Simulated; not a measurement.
**Strength of the C–H bond: C2H6OSi → C2H5OSi + H**

Species: C2H6OSi `C=C[SiH2]O`, singlet; C2H5OSi `[H]/[C]=C/[SiH2]O`, doublet; H atom, doublet. 

Shapes, held fixed at every level: PBE0-D4/def2-TZVP. Flexible molecules stand in one conformer, not always the lowest. Programs: an electronic-structure code. The zero-point and thermal change to 298 K, harmonic and unscaled (PBE0-D4/def2-TZVP), is -30.4 kJ/mol.

**Question.** Estimate ΔH(298 K) of this reaction.

**Answer.** B2PLYP/def2-TZVPP gives ΔH(298 K) = +445.3 kJ/mol; the levels span +342.9 to +481.5. The median of the levels is +444.4. Hartree–Fock misses the correlation of the pair that is broken and comes out low. No measured value is set beside it here. Spin contamination: C2H5OSi (⟨S²⟩ up to 0.92). Open shells run unrestricted unless RO is named. Core time is wall time times threads, on shared x86 and Arm servers, and rough.

```
               level                    kind  ΔH(298 K) (kJ/mol) core time (sum over the molecules)
         HF/def2-SVP            Hartree–Fock              +342.9                                  –
    SPW92/def2-TZVPP                     LDA              +481.5                              9.8 s
r2SCAN-D4/def2-TZVPP                meta-GGA              +430.8                               37 s
 B3LYP-D4/def2-TZVPP           global hybrid              +446.1                               29 s
 BHLYP-D4/def2-TZVPP           global hybrid              +443.6                               24 s
  PBE0-D4/def2-TZVPP           global hybrid              +437.8                               22 s
  wB97X-V/def2-TZVPP  range-separated hybrid              +450.9                               54 s
   B2PLYP/def2-TZVPP           double hybrid              +445.3                               37 s
```

Run times: 26 timed runs behind this (inputs of 9 to 11 atoms) took 1.2 s to 4 min of wall time each (median 6.3 s), on 2 to 4 threads of AMD EPYC 7R13 or Intel Xeon Platinum 8488C (where recorded). Of these: PBE0-D4/def2-TZVPP single point (3 runs, 9 to 11 atoms), 2.6 to 5.5 s each on 2 to 4 threads; PBE0-D4/def2-TZVP vibrational analysis (2 runs, 9 to 10 atoms), 1.9 to 4 min each on 2 threads. The times give a sense of scale, and aren't a controlled comparison. Some hosts were shared with other jobs. The program was a development build.
